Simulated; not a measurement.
The gradient vanishes at this geometry of C2H7AlO (drawn as C[O][AlH][CH3]) (point group Cs).

```xyz
11

C      0.1442     0.1859     2.2252
O      0.4246     0.1845     0.8424
Al    -0.5324    -0.1967    -0.5110
C      0.3026    -0.0506    -2.2649
H      0.8201    -0.4999     2.7406
H     -0.8852    -0.1187     2.4404
H      0.2984     1.1872     2.6331
H     -2.0279    -0.6412    -0.2470
H      0.6609     0.9665    -2.4447
H     -0.3808    -0.3121    -3.0750
H      1.1752    -0.7050    -2.3389
```
Charge 0, spin multiplicity 1.

Question: Minimum or saddle, according to frozen-core MP2/def2-TZVP, restricted?

Answer: First-order saddle, 53i cm⁻¹. Vibrational wavenumbers (cm⁻¹): 53i, 108, 120, 123, 227, 426, 592, 656, 683, 706, 795, 1164 (the lowest ones). The lowest imaginary mode moves mainly H11, H9, H10. Stepping along it and relaxing lowers the energy by 0.55 kJ/mol: the bonds are kept (that point against this one: another conformation, H–C–Al–O torsions 0/121° against 59/180°), and the point group is then Cs (minimum).
